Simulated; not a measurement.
Isolated molecules relaxed with PBE0-D4/def2-TZVP; ΔE leaves out vibrations. CCSD(T)/CBS is the MP2 limit (def2-TZVPP, def2-QZVPP) plus CCSD(T) − MP2 in def2-TZVPP, frozen cores. DFT in def2-TZVPP. B3LYP here is the variant with VWN-RPA as its local correlation; programs differ in this. For Se outer-core shells are correlated without core-valence functions, which leaves a few kJ/mol of doubt a bond. Scalar relativity is left out up to krypton. One conformer a species, not always the lowest.

Reaction (substitution at a C–Se bond): `CC[Se][SiH3]` + `OC(O)F` → `CCOC(O)F` + `[SiH3][SeH]`

`CC[Se][SiH3]`:

```xyz
12

C     0.342   -2.084    0.500
C     0.418   -0.587    0.293
Se   -1.212    0.042   -0.621
Si   -0.656    2.237   -0.675
H    -0.520   -2.356    1.114
H     1.243   -2.439    1.007
H     0.260   -2.612   -0.452
H     1.272   -0.314   -0.328
H     0.490   -0.058    1.243
H    -1.778    2.943   -1.342
H    -0.462    2.775    0.698
H     0.603    2.454   -1.437
```

`OC(O)F`:

```xyz
7

O     1.194    0.001    0.086
C    -0.158   -0.083    0.353
O    -0.936    0.033   -0.766
F    -0.401    0.940    1.214
H     1.422   -0.719   -0.510
H    -0.444   -1.018    0.844
H    -0.675    0.844   -1.220
```

`CCOC(O)F`:

Cartesian coordinates in Å:
```
C 1.409 -0.235 -0.744
C 0.154 -1.000 -0.385
O -1.013 -0.190 -0.339
C -1.228 0.470 0.844
O -0.519 1.636 0.970
F -2.565 0.742 0.863
H 1.278 0.288 -1.694
H 1.667 0.496 0.023
H 2.244 -0.931 -0.853
H 0.276 -1.517 0.575
H -0.059 -1.758 -1.141
H -0.987 -0.147 1.717
H -0.656 2.149 0.164
```

`[SiH3][SeH]`:

Cartesian coordinates in Å:
```
Si 0.206 0.129 0.522
Se 0.260 -0.685 -1.606
H -0.083 1.585 0.539
H 1.565 -0.123 1.060
H -0.806 -0.576 1.346
H -1.142 -0.330 -1.861
```

CCSD(T)/CBS gives +33.6 kJ/mol.

Problem. Another level gave +30.8 kJ/mol. Which?
A. CCSD(T)/def2-TZVPP
B. HF/def2-TZVPP
C. B3LYP/def2-TZVPP
D. MP2/def2-TZVPP

Solution. A. CCSD(T)/def2-TZVPP 30.8, MP2/def2-TZVPP 40.3, B3LYP 24.2, HF/def2-TZVPP 18.4 kJ/mol.

Largest T1 diagnostic among the species: 0.011.

In def2-TZVPP, CCSD(T) changes the Hartree–Fock value by +12.5 kJ/mol (the triples alone add +1.6 kJ/mol) and MP2 changes it by +22.0 kJ/mol. The D4 term adds +3.0 kJ/mol with B3LYP and +1.4 kJ/mol with PBE0; it sums over pairs of atoms, weighted by their polarisabilities, and B3LYP, whose exchange is more repulsive, gets the larger term.

CCSD(T)/CBS has its own doubt, a few kJ/mol and more with outer-core shells, so smaller differences from it don't rank the levels.

Wall-clock times of runs on species here (6 to 13 atoms): PBE0-D4/def2-TZVPP single point (4 runs), 1.4 to 3.6 s each on 2 to 4 threads, plus one NVIDIA H100 GPU for one of the runs; MP2/def2-QZVPP single point (4 runs), 2.7 to 29 s each on 2 to 4 threads, plus one NVIDIA H100 GPU for one of the runs; PBE0-D4/def2-TZVP relaxation (4 runs), 6 to 26 s each on 2 to 4 threads, plus one NVIDIA H100 GPU for one of the runs; CCSD(T)/def2-TZVPP single point (4 runs), 3.7 s to 3.5 min each on 2 to 4 threads, plus one NVIDIA H100 GPU for one of the runs; PBE0-D4/def2-TZVP vibrational analysis (3 runs), 33 s to 3.2 min each on 2 to 4 threads. They ran on AMD EPYC 7R13 or Arm Neoverse V1 (where recorded). Some hosts and some GPUs were shared, so the times are rough. The program was a development build.
